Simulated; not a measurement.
Computed with an electronic-structure code on PBE0-D4/def2-TZVP structures; ΔE is electronic, products minus reactants. CBS: MP2 limit from def2 TZ/QZ plus the TZ coupled-cluster correction, frozen cores. This one scheme is used for every species. DFT in def2-TZVPP. Each species was taken in one conformer, which may not be the lowest.

Reaction (redistribution): `N[SiH](F)F` + `C[SiH2]N[SiH2]F` → `F[SiH2]N[SiH](F)F` + `C[SiH2]N`

`N[SiH](F)F`:

Z-matrix (Å, degrees):
```
Si
F 1 1.586
F 1 1.591 2 104.6
N 1 1.684 2 108.1 3 122.7
H 1 1.470 2 111.4 3 -115.3
H 4 1.006 1 121.4 2 160.3
H 4 1.007 1 122.6 2 -42.8
```

`C[SiH2]N[SiH2]F`:

```xyz
13

C    -0.010    2.136    0.126
Si   -0.371    0.479    0.899
N    -0.593   -0.781   -0.277
Si    0.481   -2.039   -0.688
F     1.566   -1.589   -1.780
H     0.898    2.091   -0.480
H    -0.833    2.458   -0.518
H     0.129    2.898    0.898
H    -1.596    0.591    1.737
H     0.768    0.038    1.746
H    -1.407   -0.693   -0.871
H    -0.278   -3.152   -1.304
H     1.245   -2.438    0.513
```

`F[SiH2]N[SiH](F)F`:

Cartesian coordinates in Å:
```
F 1.743 0.736 1.802
Si 1.486 0.400 0.262
N -0.169 0.569 -0.156
Si -1.365 -0.636 -0.239
F -2.595 -0.274 0.692
F -1.976 -0.726 -1.699
H 1.871 -1.010 0.048
H 2.290 1.365 -0.515
H -0.480 1.516 -0.340
H -0.805 -1.939 0.144
```

`C[SiH2]N`:

Z-matrix (Å, degrees):
```
C
Si 1 1.871
H 1 1.093 2 111.2
H 1 1.094 2 110.5 3 119.8
H 1 1.093 2 111.2 3 -120.4
N 2 1.720 1 116.4 3 60.2
H 2 1.489 1 108.4 3 -179.4
H 2 1.489 1 108.4 3 -60.3
H 6 1.007 2 120.7 1 73.7
H 6 1.007 2 120.7 1 -73.5
```

| level | ΔE (eV) |
| --- | --- |
| r2SCAN | 0.09 |
| PBE0 | 0.09 |

What does CCSD(T)/CBS give? (Estimate.)

The calculation gave: +0.09 eV. The listed levels differ from it by 0.00, 0.00 eV.

Largest T1 diagnostic among the species: 0.012.

CCSD(T)/CBS has its own doubt, a few kJ/mol and more with outer-core shells, so smaller differences from it don't rank the levels.

Wall-clock times of runs on species here (7 to 13 atoms): PBE0-D4/def2-TZVPP single point (4 runs), 2.5 to 3.9 s each on 2 to 4 threads; PBE0-D4/def2-TZVP relaxation (4 runs), 20 to 51 s each on 2 to 4 threads; PBE0-D4/def2-TZVP vibrational analysis (3 runs), 71 s to 2.6 min each on 2 to 4 threads; CCSD(T)/def2-TZVPP single point (4 runs), 2.5 s to 4.8 min each on 2 to 4 threads, plus one NVIDIA H100 GPU for one of the runs. They ran on AMD EPYC 7R13 or Arm Neoverse V1 (where recorded). Some hosts and some GPUs were shared with other jobs. The program was a development build.
